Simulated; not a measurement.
Calculated with an electronic-structure code (gas phase, PBE0-D4/def2-TZVP geometries, no zero-point term in ΔE). CBS: MP2 limit from def2 TZ/QZ plus the TZ coupled-cluster correction, frozen cores. This one scheme is used for every species. DFT in def2-TZVPP. For Se outer-core shells are correlated without core-valence functions, which leaves a few kJ/mol of doubt a bond. Scalar relativity is left out up to krypton. Each species was taken in one conformer, which may not be the lowest.

Consider the substitution at a C–Se bond: `FC1([SeH])C=N1` + H₂S → `FC1(S)C=N1` + H₂Se.

| species | BHLYP-D4 energy (Eh) |
| --- | --- |
| `FC1([SeH])C=N1` | -2633.43858 |
| H₂S | -399.40149 |
| `FC1(S)C=N1` | -630.10522 |
| H₂Se | -2402.73586 |

(1) Work out ΔE.

Largest T1 diagnostic among the species: 0.012.

Results:

(1) ΔE = (-630.10522) + (-2402.73586) − (-2633.43858) − (-399.40149) = -0.00101 Eh = -0.03 eV. CCSD(T)/CBS gives -0.02 eV.

Leaving LDA and LC-ωPBE aside and taking each functional with its dispersion term where it has one, the values, not all of them listed here, spread over 0.04 eV, from r2SCAN0-D4 to BLYP-D4. LDA lies −0.04 eV from PBE without D4. At CCSD(T), def2-SVP lies −0.10 eV from the extrapolated value and def2-TZVPP +0.02 eV. In def2-TZVPP, CCSD(T) changes the Hartree–Fock value by +0.05 eV (the triples alone add +0.00 eV) and MP2 changes it by +0.06 eV.

Wall-clock times of runs on species here (3 to 7 atoms): BLYP-D4/def2-TZVPP single point (4 runs), 0.2 to 2.1 s each; CCSD(T)/def2-SVP single point (4 runs), 0.15 to 4.5 s each; BHLYP-D4/def2-TZVPP single point (4 runs), 0.55 to 75 s each; CCSD(T)/def2-TZVPP single point (4 runs), 0.3 to 95 s each. They ran on 2 to 4 threads of AMD EPYC 7R13 or Arm Neoverse V1 (where recorded). Some hosts were shared, and the program was a development build.
